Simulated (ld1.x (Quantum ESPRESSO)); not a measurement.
# PBE RRKJ dataset for Np, scalar-relativistic all-electron reference.

neptunium (Np), norm-conserving RRKJ (Kleinman–Bylander form), made with ld1.x (Quantum ESPRESSO) 7.5 (PBE, scalar-relativistic). Core [Xe] 4f14 5d10, reference 5f4 6s2 6p6 6d1 7s2 7p0. Waves: 6s (bound): rc 2.55 bohr; 6p (bound): rc 3.05 bohr; 6d (bound): rc 4.20 bohr; 5f (bound): rc 1.80 bohr. Local part: all-electron potential smoothed inside 2.05 bohr (lloc = -1). Core correction: Bessel-smoothed model core inside 1.70 bohr. rho0 = 0.001.

Occupied shells without a wave of their own: 7s. They enter only through the test configuration that unscreens the potential, and ld1.x also counts them in the model core charge.

Poles of the logarithmic derivatives, all-electron (AE) and pseudo (PS). s: poles at 0.1, 3.0 (AE) and 0.1, 3.0, 4.7 (PS) Ry. p: poles at -1.8, 0.9, 4.1 (AE) and -1.8, 0.7, 2.8 (PS) Ry. d: poles at 0.0, 2.2 (AE) and 0.0, 2.4 (PS) Ry. f: poles at -0.3, 1.5, 4.2 (AE) and -0.3, 1.6, 4.4 (PS) Ry. Test radius 4.53 bohr.

* Cutoffs needed: 70 Ry and 90 Ry (the cutoffs (Ry, on a coarse ladder) from which the occupation-weighted sum of valence levels, in a spherical-Bessel basis at the reference potential, stays within 10 and 1 mRy of its value at 400 Ry)
* Ghost test: no extra level below or beside the all-electron valence levels (s, p, d, f tested) (spherical-Bessel basis up to 400 Ry, 20 bohr box)
* Largest excitation error: -513 meV (all-electron minus pseudo) for 5f4 6s2 6p6 6d0 7s0 7p0, out of 7 test configurations

ld1.x takes every shell without a wave as core, so the model core holds the 7s electrons as well and exchange and correlation see them twice. This cancels in the reference configuration, but the file is broken for other ones, and its errors say nothing about a proper core correction.

The run behind this took 3.1 s on one thread (processor not recorded).
